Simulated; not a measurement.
Ideal-gas functions of BGaH6Si (`[BH2][GaH][SiH3]`) at 800 K and 1 bar, from a frequency run at PBE0-D4/def2-TZVP.

Molar mass 114.67 g/mol, point group Cs (symmetry number 1), electronic degeneracy 1, moments of inertia 38.908, 191.248, 220.159 u Å². Harmonic wavenumbers (cm⁻¹, unscaled): 32, 84, 236, 318, 365, 403, 403, 529, 577, 588, 841, 881, 932, 944, 1141, 1929, 2194, 2204, 2212, 2567, 2648.

Use S(trans) = R[1.5 ln M + 2.5 ln T − 1.1517]; rotational temperatures θ = 24.2544 K / I; S(rot) = R[ln(√π/σ · √(T³/θAθBθC)) + 1.5]; for each mode x = 1.438777 ν̃/T, S = R[x/(eˣ − 1) − ln(1 − e⁻ˣ)] and H = RT x/(eˣ − 1); 1 cm⁻¹ = 0.0119627 kJ/mol; R = 8.31446 J/(mol·K).

Problem. By hand: the entropy, in J/(mol·K).

Solution. Translation 188.5. Rotation: θ = 0.6234, 0.1268, 0.1102 K, giving 120.3. Vibration, mode by mode: 32.05, 24.04, 15.50, 13.07, 11.96, 11.17, 11.17, 9.04, 8.37, 8.23, 5.62, 5.31, 4.93, 4.85, 3.66, 1.19, 0.81, 0.80, 0.79, 0.47, 0.41, in all 173.4. Electronic 0.0. Sum 482.2 J/(mol·K).

Problem. By hand: H − E and G − E in kJ/mol, counted from the electronic energy.

Solution. Zero-point energy ½ × 22028 × 0.0119627 = 131.8; thermal vibration 63.7; translation, rotation and pV give 4 RT = 26.6. H − E = 222.1 kJ/mol, and G − E = 222.1 − 800 × 482.2/1000 = -163.7 kJ/mol.

Vibration gives 36 % of the entropy, 56.1 J/(mol·K) of it from the modes under 150 cm⁻¹: soft modes count most, and the harmonic formula is weakest for them.

Wall times of runs on this molecule (9 atoms): PBE0-D4/def2-TZVP relaxation, 22 s; PBE0-D4/def2-TZVP vibrational analysis, 2.3 min. They ran on 2 threads of Arm Neoverse V1. The hosts were shared, so the times are rough. The program was a development build.
